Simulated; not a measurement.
Reactions of `C=COC[SiH3]`.

Program: an electronic-structure code. Geometries: PBE0-D4/def2-TZVP. ΔE: electronic, gas phase. CCSD(T)/CBS is the MP2 limit (def2-TZVPP, def2-QZVPP) plus CCSD(T) − MP2 in def2-TZVPP, frozen cores. This one scheme is used for every species, atoms too. For atomizations the MP2-based limit and the directly extrapolated one differ by several kJ/mol either way, and by 10 to 25 for some Ge, Se and Sn compounds, so smaller differences from it don't rank the levels. Functionals use def2-TZVPP. B3LYP here is the variant with VWN-RPA as its local correlation; programs differ in this. No spin–orbit coupling; open shells (•) take unrestricted orbitals. Spin–orbit coupling would lower the free atoms: a little for C, O, Si. One conformer a species, not always the lowest. Close contacts that the SMILES don't draw, and that count in the energies: H···Al 2.00 Å in `C[SiH]([AlH2])N[SiH3]`.

```tsv
reaction	CCSD/CBS(def2) (kJ/mol)	B3LYP-D4 (kJ/mol)	MP2/CBS(def2) (kJ/mol)
`C=COC[SiH3]` → `C=COC` + `[SiH2]`	213	214	237
`C=COC[SiH3]` → `CC1OC[SiH2]1`	-5	6	-12
`C=COC[SiH3]` → `C1CO[SiH2]C1`	-233	-210	-245
`C=COC[SiH3]` → 3 C• + 8 H• + O• + Si•	4781	4857	4901
`C=COC[SiH3]` + `O[Si]O[SiH3]` → `[SiH3]O[Si]O[SiH3]` + `C=COC`	-115	-114	-115
`C=COC[SiH3]` → `OCC1C[SiH2]1`	-2	15	-17
`C=COC[SiH3]` + `C=C(O)Cl` → `C=C(Cl)O[SiH3]` + `C=COC`	-106	-108	-109
`C=COC[SiH3]` → `C[Si]1(C)CO1`	-172	-158	-190
`C=COC[SiH3]` + `C[SiH](N)[AlH2]` → `C[SiH]([AlH2])N[SiH3]` + `C=COC`	-91	-90	-96
`C=COC[SiH3]` + `BC(C)F` → `BC(F)C[SiH3]` + `C=COC`	-8	-8	-13
```

**Question.** Give the CCSD(T)/CBS values in the same order. (Estimate.)

**Answer.** The program gave: 218, -5, -230, 4849, -112, -4, -105, -173, -92, -11 kJ/mol.

Largest T1 diagnostic: 0.014, for `O[Si]O[SiH3]`.

Wall times of runs on species here (3 to 15 atoms): PBE0-D4/def2-TZVPP single point (15 runs), 0.25 to 6.5 s each on 2 to 4 threads, plus one NVIDIA H100 GPU for one of the runs; PBE0-D4/def2-TZVP vibrational analysis (11 runs), 0.9 s to 5.4 min each on 2 to 4 threads. They ran on various AMD EPYC, Arm Neoverse and Intel Xeon processors (where recorded). Some hosts and some GPUs were shared with other jobs. The program was a development build.
